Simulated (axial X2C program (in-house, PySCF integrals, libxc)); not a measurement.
## LvCl: from the spin-free to the two-component result

Computed with an in-house relativistic program for diatomic molecules. Spin-free means the one-electron spin-free X2C Hamiltonian; two-component (2c) means X2C with spin–orbit coupling and atomic mean-field two-electron Coulomb and Gaunt terms, so the difference of the two also holds small scalar two-electron terms. Basis: Lv dyall-cv3z [14s16p11d8f1g], Cl dyall-av3z [9s8p3d2f] (cores contracted in-house); Gaussian nuclei, density fitting, unrestricted open shells. Masses: Lv 293 u (mass number), Cl 34.969 u.

Spin-free state: M_S = 1/2, Λ = 1 (beyond evenly filled blocks: π+α, π+β, π-α); fragments Lv + Cl.

```json
{"level": "PBE0", "Re (Å)": "2.523", "ωe (cm⁻¹)": "335.0", "De (eV)": "2.669", "μ (D)": "-3.24"}
{"level": "PBE", "Re (Å)": "2.546", "ωe (cm⁻¹)": "320.0", "De (eV)": "2.932", "μ (D)": "-2.93"}
```

Dipoles are positive if Cl is the positive end.

(1) Within this multiplet, which Ω should lie lowest by the rule for regular and inverted multiplets?

Two-component determinant lowest at the distance of the search:

Ω = 3/2 (⟨Sz⟩ = 0.55, ⟨Lz⟩ = 0.95 at PBE0); fragments Lv + Cl.

| level | Re (Å) | ωe (cm⁻¹) | De (eV) | μ (D) |
| --- | --- | --- | --- | --- |
| PBE0 | 2.702 | 260.6 | 3.072 | -6.23 |
| PBE | 2.722 | 251.0 | 3.270 | -5.77 |

(2) From the two tables, how do the constants change at the PBE0 level (2c against spin-free)?

The state is a single determinant with fixed occupations, the lowest that a limited PBE0 search found. De is counted from the lowest determinant-based energies of the atoms at the same level, without counterpoise correction. Density functionals use the spin component along the axis (collinear). In 2c an atomic determinant is not the ground J level, so De misses part of the atomic spin–orbit lowering. This holds for PBE0, PBE. Without a current term, density functionals place determinants with orbital angular momentum somewhat too high.

Results:

(1) The open π shell holds three electrons, one hole, so the multiplet is inverted: Ω = Λ + 1/2 = 3/2. The PBE0 2c search agrees.

(2) At the PBE0 level Re increases by 0.179 Å and ωe decreases by 74.4 cm⁻¹; De is not compared, since the atomic limits differ or miss part of their spin–orbit lowering.

Time and hardware: 4 timed runs behind this (inputs of 2 atoms) needed 6 to 17 s of wall time each, on one thread of Intel Xeon at 2.3 GHz. The hosts were shared, so the times are rough.
